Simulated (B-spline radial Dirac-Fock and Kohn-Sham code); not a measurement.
**Scattering functions of Am⁸⁶⁺**

System: americium as Am⁸⁶⁺, [He] 2s2 2p5.

Method: relativistic Hartree-Fock (Dirac-Fock) wave functions, averaged over the configuration. Computed with a radial atomic solver. f₀ is the Fourier transform of the spherical electron density, S the Waller-Hartree incoherent function, and s = sin θ/λ. The electron scattering factor follows from the Mott-Bethe formula f_e = 0.023934 Å⁻¹·(Z − f₀)/s².

```csv
s (Å⁻¹),f₀,S,f_e (Å)
0,9.000,0.000,–
0.1,8.998,0.002,205.836
0.12,8.998,0.003,142.943
0.15,8.996,0.005,91.485
0.18,8.995,0.007,63.532
0.22,8.992,0.010,42.531
0.27,8.988,0.015,28.239
0.33,8.982,0.022,18.905
0.41,8.973,0.034,12.249
0.5,8.959,0.050,8.237
0.61,8.939,0.075,5.536
0.75,8.908,0.113,3.663
0.92,8.863,0.169,2.436
1.13,8.794,0.253,1.616
1.39,8.691,0.378,1.069
1.71,8.538,0.562,0.708
2.09,8.323,0.819,0.475
2.57,8.005,1.193,0.315
3.15,7.565,1.697,0.211
3.87,6.961,2.367,0.141
4.75,6.184,3.194,0.094
5.82,5.255,4.131,0.063
7.15,4.223,5.115,0.042
```

f₀ starts at the number of electrons, 9, and has fallen to half at s ≈ 6.79 Å⁻¹. The sum of ⟨r²⟩ over the electrons is 0.02225 bohr². For an ion f_e diverges as s goes to zero, because of the net charge.
